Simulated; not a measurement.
Reactions of C7H16O (`CCCCCCCO`).

Computed with an electronic-structure code on PBE0-D4/def2-TZVP structures; ΔE is electronic, products minus reactants. CCSD(T)/CBS adds triple-zeta CCSD(T) − MP2 to the extrapolated MP2 energy (def2 sets, frozen cores). This one scheme is used for every species. DFT in def2-TZVPP. B3LYP here is the variant with VWN-RPA as its local correlation; programs differ in this. Elements past krypton have def2 core potentials. For Br, I outer-core shells are correlated without core-valence functions, which leaves a few kJ/mol of doubt a bond. Scalar relativity is left out up to krypton. One conformer a species, not always the lowest.

```csv
reaction,CCSD/CBS(def2) (kJ/mol),B3LYP-D4 (kJ/mol),PBE0-D4 (kJ/mol),CCSD(T)/CBS(def2) (kJ/mol)
`CCCCCCCO` + `CCCCC` → `CCCCCCCCCCO` + `CC`,2,0,0,0
`CCCCCCCO` + H–F → `CCCF` + `CCCCO`,36,21,30,39
`CCCCCCCO` + `O[SiH3]` → `OCO[SiH3]` + `CCCCCC`,27,16,21,27
`CCCCCCCO` + `CCCCCC` → `CCCCCCCCCCCC` + CH₃OH,14,12,13,12
`CCCCCCCO` + H₂ → `CCO` + `CCCCC`,-65,-67,-65,-60
`CCCCCCCO` + `OCCO` → `OCCOCCO` + `CCCCC`,30,22,29,31
`CCCCCCCO` + HI → `CCCI` + `CCCCO`,-8,-9,-5,-9
`CCCCCCCO` + HBr → `CCCCBr` + `CCCO`,2,-2,1,2
`CCCCCCCO` + `NBS` → `CCB(N)S` + `CCCCCO`,-37,-39,-40,-37
`CCCCCCCO` + CH₄ → `CCCCCC` + `CCO`,9,8,8,10
```

Largest T1 diagnostic: 0.012, for `NBS`.

Wall times of runs on species here: PBE0-D4/def2-TZVP vibrational analysis (16 runs), 0.15 s to 3.7 min each. They ran on 2 to 4 threads of various AMD EPYC, Arm Neoverse and Intel Xeon processors (where recorded), plus one NVIDIA H100 GPU for one of the runs. Some shared hosts and GPUs; development build.
